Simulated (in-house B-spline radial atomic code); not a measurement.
Ionisation energies along the 90-electron series, configuration 1s2 2s2 2p6 3s2 3p6 3d10 4s2 4p6 4d10 4f14 5s2 5p6 5d10 5f5/2(4) 6s2 6p6, as differences of self-consistent energies. Dirac energy differences include first-order Breit, QED and recoil terms. NIST's values go from ground level to ground level; the uncertainty of those that are theory runs from under 0.1 % in few-electron ions to several per cent in heavy many-electron ones. Computed with a B-spline radial code for spherical atoms: Dirac-Hartree-Fock, jj configuration that fills j = l - 1/2 first, finite nuclei.

Some pairs differ by more than the removed electron.

A number in brackets counts the electrons of a j subshell.

```csv
ion,configuration after,ionisation energy (eV),IE/(q+1)² (eV),-ε less Coulomb ΔSCF (eV),Breit and QED recoil part (eV),tabulated value (eV),tabulated kind,computed minus tabulated (eV)
U2+,[Rn] 5f5/2(3),16.87,1.8746,1.9937,0.097426,19.8,measured,-2.93
Np3+,[Rn] 5f5/2(3),31.99,1.9992,1.9804,0.12273,33.8,semi-empirical,-1.81
Pu4+,[Rn] 5f5/2(3),?,?,?,?,?,tabulated theory,?
Am5+,[Rn] 5f5/2(3),?,?,?,?,?,tabulated theory,?
Cm6+,[Xe] 4f14 5d10 5f5/2(5) 6s2 6p1/2(2) 6p3/2(2),101.91,2.0799,-,-0.2971,97,tabulated theory,4.91
Bk7+,[Xe] 4f14 5d10 5f5/2(6) 6s2 6p1/2(2) 6p3/2(1),119.79,1.8716,-,-0.56602,114,tabulated theory,5.79
Es9+,[Xe] 4f14 5d10 5f5/2(6) 5f7/2(1) 6s2 6p1/2(2),140.62,1.4062,-,-1.0213,157,tabulated theory,-16.38
```

**Question.** Fill in the row of Pu4+.

**Answer.** ionisation energy (eV): 49.14; IE/(q+1)² (eV): 1.9658; -ε less Coulomb ΔSCF (eV): 1.9854; Breit and QED recoil part (eV): 0.14037; tabulated value (eV): 49; computed minus tabulated (eV): 0.14.

**Question.** Fill in the row of Am5+.

**Answer.** ionisation energy (eV): 68.06; IE/(q+1)² (eV): 1.8904; -ε less Coulomb ΔSCF (eV): 1.9915; Breit and QED recoil part (eV): 0.15411; tabulated value (eV): 67.9; computed minus tabulated (eV): 0.16.

Cost: 14 timed runs behind this needed 1.1 to 1.9 s of wall time each (median 1.6 s), on one thread (processor not recorded).
